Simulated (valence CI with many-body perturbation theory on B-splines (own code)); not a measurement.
## E1 transitions of Md XXXIX

Calculated by valence CI with perturbative core correlation (CI+MBPT): three valence electrons over a frozen Dirac-Fock core [Kr] 4d10 4f14, a basis of 11 s, 11 p, 10 d, 8 f, 5 g, 2 h functions for each j, with the one-electron correlation potential Σ1 (screened to all orders), the two-electron term Σ2, the three-electron term Σ3, Breit, model QED; selected single and double excitations, second order for the rest, scaled by the run's own slope (own B-spline code, finite nucleus).

The last digits are not significant, and no measured levels were compared; by estimate large intervals hold to a few tenths of a per cent, small ones and those within an open d or f shell to about a per cent. The list stops below the first excitations out of the core.

Lines 1 to 9 of 9 in falling wavelength, among levels below 2159100 cm⁻¹, chosen from the strongest by gf and those to the six lowest levels. Wavelengths and rates use the calculated energies. Electric multipoles are in the length gauge, E1 and E2 with the static RPA response of the core. Weak lines are less certain than strong ones. Lines between different terms over intervals too small for the method are left out, as are lines whose strength nearly cancels. The highest levels of a list are the least certain.

Levels are named by their leading jj configuration (3d3/2^4 stands for four electrons in 3d with j = 3/2), which in mixed levels can hold well under half, so a name can repeat and another be missing. Letters in brackets count levels of one name in rising energy.

| λ vac (Å) | Upper | Lower | A (s⁻¹) | log gf | Branch % |
| --- | --- | --- | --- | --- | --- |
| 257.5 | (5s^2 5p3/2) J=3/2 | (5s 5p1/2^2) J=1/2 | 1.64e+07 | -3.18 | 53.8 |
| 161.1 | (5s 5p1/2 5p3/2) J=3/2 [a] | (5s^2 5p3/2) J=3/2 | 3.34e+09 | -1.28 | 21.9 |
| 148.7 | (5s 5p1/2 5p3/2) J=5/2 | (5s^2 5p3/2) J=3/2 | 1.87e+10 | -0.43 | 100.0 |
| 142.4 | (5s 5p1/2^2) J=1/2 | (5s^2 5p1/2) J=1/2 | 4.23e+10 | -0.59 | 100.0 |
| 135.6 | (5s 5p1/2 5p3/2) J=3/2 [b] | (5s^2 5p3/2) J=3/2 | 2.65e+10 | -0.53 | 2.8 |
| 134.6 | (5s 5p1/2 5p3/2) J=1/2 | (5s^2 5p3/2) J=3/2 | 3.16e+10 | -0.77 | 2.2 |
| 58.43 | (5s 5p1/2 5p3/2) J=3/2 [a] | (5s^2 5p1/2) J=1/2 | 1.19e+10 | -1.61 | 78.1 |
| 54.70 | (5s 5p1/2 5p3/2) J=3/2 [b] | (5s^2 5p1/2) J=1/2 | 9.05e+11 | 0.21 | 97.2 |
| 54.53 | (5s 5p1/2 5p3/2) J=1/2 | (5s^2 5p1/2) J=1/2 | 1.41e+12 | 0.10 | 97.8 |

Task: How does gf follow from A for the line at 135.6 Å?

Result: gf = 1.4992 × (2J+1)_upper × A / σ², with σ = 737218 cm⁻¹ and 2J+1 = 4: gf = 0.292.

A run of the calculation behind this needed 1.7 min on one thread of Arm Neoverse V1. The host was shared with other jobs.
